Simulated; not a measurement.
Values are calculated unless marked as measured or tabulated.
The lawrencium ion Lr58+, 45 electrons, occupied as [Kr] 4d9 (the NIST ground configuration).

Level of theory: scalar-relativistic Kohn-Sham, exchange-only LDA, spin-polarised, spherical densities, point nucleus; open shells are filled with parallel spins first (spin-orbit coupling, left out, can overturn this in heavy ions) (a radial shooting solver on a logarithmic mesh with Libxc functionals).

Energy parts (Ry):
total: -69949.0070
kinetic: 88856.3727
electron-nucleus: -171519.7945
Hartree: 13564.2244
exchange: -849.8096

Orbitals (lengths in bohr, moments of r in powers of bohr; r(max) is where P^2 peaks):
orbital  occ.  eigenvalue (Ry)      <r>  <1/r>    r(max)
1s up       1        -11567.37  0.01138  154.7  0.006458
1s down     1        -11567.36  0.01138  154.7  0.006458
2s up       1        -2449.038  0.04778  36.44   0.04004
2s down     1        -2448.920  0.04778  36.45   0.04004
2p up       3        -1981.792  0.04634  27.99   0.03567
2p down     3        -1981.683  0.04634  27.99   0.03567
3s up       1        -806.1857   0.1230  13.32    0.1142
3s down     1        -806.1032   0.1230  13.32    0.1142
3p up       3        -678.9700   0.1298  11.01    0.1200
3p down     3        -678.8816   0.1298  11.01    0.1200
3d up       5        -590.7150   0.1186  10.05   0.09861
3d down     5        -590.6015   0.1186  10.05   0.09862
4s up       1        -361.5957   0.2504  6.241    0.2453
4s down     1        -361.3399   0.2504  6.241    0.2453
4p up       3        -316.3110   0.2690  5.378    0.2644
4p down     3        -316.0604   0.2690  5.378    0.2644
4d up       5        -281.4977   0.2689  4.950    0.2612
4d down     4        -281.2449   0.2689  4.949    0.2612

The highest occupied level is 4d down at -3826.5 eV. Spin moment in Bohr magnetons: 1. For comparison, the ionisation energy in NIST's Atomic Spectra Database is 3821 eV (theoretical). In exact Kohn-Sham theory the highest level is minus the ionisation energy, but local and semilocal functionals leave it too shallow, through self-interaction and a potential that decays too fast; potentials with the right tail come closer. Summed over all electrons, <r^2> = 1.716 bohr^2, which gives a Langevin (diamagnetic) susceptibility term of -1.36 x 10^-6 cm^3/mol. The density falls to 0.001 e/bohr^3 at r = 0.78 bohr.

Cost: the calculation behind this needed 0.22 s (wall time) on one thread (processor not recorded).
